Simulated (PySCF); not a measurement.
# Simulated absorption spectrum

Compound: C₄H₅BCl₂.
Bonds: C1–C2, C2–C3, C3–C4 (triple), C4–B5, B5–Cl6, B5–Cl7. Hydrogens: H8, H9, H10 on C1; H11, H12 on C2.

Computed with TDDFT B3LYP/def2-SVPD, vertical, gas phase, core orbitals frozen in the response (PySCF). Isolated species at its GFN2-xTB geometry, gas phase.

Computed states:

| state | E (eV) | f |
| --- | --- | --- |
| S1 | 4.28 | 0.0001 |
| S2 | 5.27 | 0.178 |
| S3 | 5.51 | 0.0000 |
| S4 | 5.86 | 0.0002 |
| S5 | 6.40 | 0.105 |
| S6 | 6.66 | 0.0001 |
| S7 | 6.86 | 0.086 |
| S8 | 7.24 | 0.0041 |

Each state is given a Gaussian of 0.5 eV full width at half maximum, with ε(max) = 2.175×10⁸ f / Δν̃ (Δν̃ the width in cm⁻¹). The width is an assumption, not a result. The curve ends short of the highest state used, and states not computed would add to its high-energy end.

Q: What does the envelope look like, and where are its maxima?

A: 
| E (eV) | ε (L mol⁻¹ cm⁻¹) |
| --- | --- |
| 3.53 | 0 |
| 3.59 | 0 |
| 3.65 | 0 |
| 3.70 | 0 |
| 3.76 | 0 |
| 3.82 | 1 |
| 3.87 | 1 |
| 3.93 | 1 |
| 3.99 | 2 |
| 4.04 | 3 |
| 4.10 | 4 |
| 4.16 | 5 |
| 4.21 | 6 |
| 4.27 | 6 |
| 4.32 | 6 |
| 4.38 | 7 |
| 4.44 | 9 |
| 4.49 | 15 |
| 4.55 | 34 |
| 4.61 | 79 |
| 4.66 | 158 |
| 4.72 | 339 |
| 4.78 | 676 |
| 4.83 | 1130 |
| 4.89 | 1947 |
| 4.95 | 3099 |
| 5.00 | 4294 |
| 5.06 | 5902 |
| 5.12 | 7491 |
| 5.17 | 8596 |
| 5.23 | 9424 |
| 5.28 | 9573 |
| 5.34 | 9066 |
| 5.40 | 7928 |
| 5.45 | 6670 |
| 5.51 | 5040 |
| 5.57 | 3520 |
| 5.62 | 2460 |
| 5.68 | 1500 |
| 5.74 | 874 |
| 5.79 | 574 |
| 5.85 | 433 |
| 5.91 | 501 |
| 5.96 | 711 |
| 6.02 | 1156 |
| 6.08 | 1818 |
| 6.13 | 2520 |
| 6.19 | 3484 |
| 6.24 | 4309 |
| 6.30 | 5197 |
| 6.36 | 5847 |
| 6.41 | 6149 |
| 6.47 | 6229 |
| 6.53 | 6090 |
| 6.58 | 5905 |
| 6.64 | 5705 |

Maxima: 235 nm (5.27 eV), ε about 9600, made up of S2 (100%); 192 nm (6.46 eV), ε about 6200, made up of S5 (88%) and S7 (12%) (ε in L mol⁻¹ cm⁻¹; maxima over ε = 5, shares over 10%).

Q: Does any computed singlet lie in the visible range?

A: No computed singlet lies in the visible range (380 to 750 nm); the lowest, at 289 nm, stands 1.02 eV above its violet end (3.26 eV).

Q: What would ε be at 5.27 eV, the highest of these maxima, with half the width (0.25 eV)?

A: About 19200 L mol⁻¹ cm⁻¹ against 9590, a factor of about 2.00; a lone state at its own centre would give exactly 2.

Q: Coming from long wavelengths, where does ε first pass 100 L mol⁻¹ cm⁻¹?

A: At about 268 nm (4.63 eV), 0.34 eV above S1.

Time and hardware: the TDDFT B3LYP/def2-SVPD run behind this (12 atoms in its input) took 83 s of wall time on one thread of Intel Xeon at 2.5 GHz, with a peak memory of 0.73 GiB. The host was shared with other jobs.
